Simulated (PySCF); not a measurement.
Ligand exchange on a metal centre used in film growth or etching (Zr Cl-OCH3). All species are isolated molecules in the gas phase. One relaxed conformer stands for each flexible species; it need not be the lowest.

These are PySCF 2.14.0 with TPSSh-D3(BJ)/def2-TZVP // r2SCAN-D4/def2-SVP values and carry that method's errors. 

| species | HOMO–LUMO gap (eV) | charge on the central atom (Mulliken) (e) | coordination number | HOMO (eV) |
|---|---|---|---|---|
| 0 of 4 Cl replaced by OCH3 ([Zr(Cl)4]) | 5.83 | 1.38 | … | -9.01 |
| 1 of 4 Cl replaced by OCH3 ([Zr(Cl)3(OCH3)]) | 6.09 | 1.49 | 4 | -8.40 |
| 2 of 4 Cl replaced by OCH3 ([Zr(Cl)2(OCH3)2]) | 6.28 | … | 4 | -7.81 |
| 4 of 4 Cl replaced by OCH3 ([Zr(OCH3)4]) | … | … | 4 | -6.70 |

Q: What belongs in the gaps?

A: 
- 0 of 4 Cl replaced by OCH3 ([Zr(Cl)4]), coordination number: 4
- 2 of 4 Cl replaced by OCH3 ([Zr(Cl)2(OCH3)2]), charge on the central atom (Mulliken) (e): 1.58
- 4 of 4 Cl replaced by OCH3 ([Zr(OCH3)4]), HOMO–LUMO gap (eV): 6.63
- 4 of 4 Cl replaced by OCH3 ([Zr(OCH3)4]), charge on the central atom (Mulliken) (e): 1.76
